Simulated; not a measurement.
Reactions of ClF₂GeHSe, SMILES `[F][Ge]([F])([Cl])[SeH]`.

Computed with an electronic-structure code on PBE0-D4/def2-TZVP structures; ΔE is electronic, products minus reactants. CCSD(T)/CBS is the MP2 limit (def2-TZVPP, def2-QZVPP) plus CCSD(T) − MP2 in def2-TZVPP, frozen cores. This one scheme is used for every species. DFT in def2-TZVPP. Elements past krypton have def2 core potentials. For Br, Ge, Se, Sn, Ti outer-core shells are correlated without core-valence functions, which leaves a few kJ/mol of doubt a bond. Scalar relativity is left out up to krypton. Each species was taken in one conformer, which may not be the lowest.

| reaction | CCSD(T)/CBS(def2) (kcal/mol) |
| --- | --- |
| `[F][Ge]([F])([Cl])[SeH]` + CH₄ → `C[SeH]` + `[F][GeH]([F])[Cl]` | 26.6 |
| `[F][Ge]([F])([Cl])[SeH]` + `COB(F)Cl` → `C[O][Ge]([F])([Cl])[SeH]` + `FB(F)Cl` | 3.1 |
| `[F][Ge]([F])([Cl])[SeH]` + H₂ → `[F][GeH]([F])[SeH]` + HCl | 12.0 |
| `[F][Ge]([F])([Cl])[SeH]` + `[F][GeH2][Br]` → `[F][Ge]([F])([F])[SeH]` + `[Cl][GeH2][Br]` | ? |
| `[F][Ge]([F])([Cl])[SeH]` + `C=O` → `O=C[SeH]` + `[F][GeH]([F])[Cl]` | ? |
| `[F][Ge]([F])([Cl])[SeH]` + `[CH3][Sn]([F])([F])[F]` → `[CH3][Ge]([F])([F])[Cl]` + `[F][Sn]([F])([F])[SeH]` | -6.2 |
| `[F][Ge]([F])([Cl])[SeH]` + `C[O][Ti]([F])([Cl])[SeH]` → `C[O][Ge]([F])([Cl])[SeH]` + `[F][Ti]([F])([Cl])[SeH]` | 2.3 |

Task: Fill in the missing values. (Estimate.)

Result: Computed: `[F][Ge]([F])([Cl])[SeH]` + `[F][GeH2][Br]` → `[F][Ge]([F])([F])[SeH]` + `[Cl][GeH2][Br]`: -1.3 kcal/mol; `[F][Ge]([F])([Cl])[SeH]` + `C=O` → `O=C[SeH]` + `[F][GeH]([F])[Cl]`: +13.8 kcal/mol.

Largest T1 diagnostic: 0.024, for `[F][Ti]([F])([Cl])[SeH]`.

Wall times of runs on species here (2 to 10 atoms): PBE0-D4/def2-TZVPP single point (20 runs), 0.05 to 7.5 s each on 2 to 4 threads, plus one NVIDIA H100 GPU for 2 of the runs; PBE0-D4/def2-TZVP vibrational analysis (18 runs), 0.15 s to 2.2 min each on 2 to 4 threads. They ran on various AMD EPYC and Arm Neoverse processors (where recorded). Some hosts and some GPUs were shared, and the program was a development build.
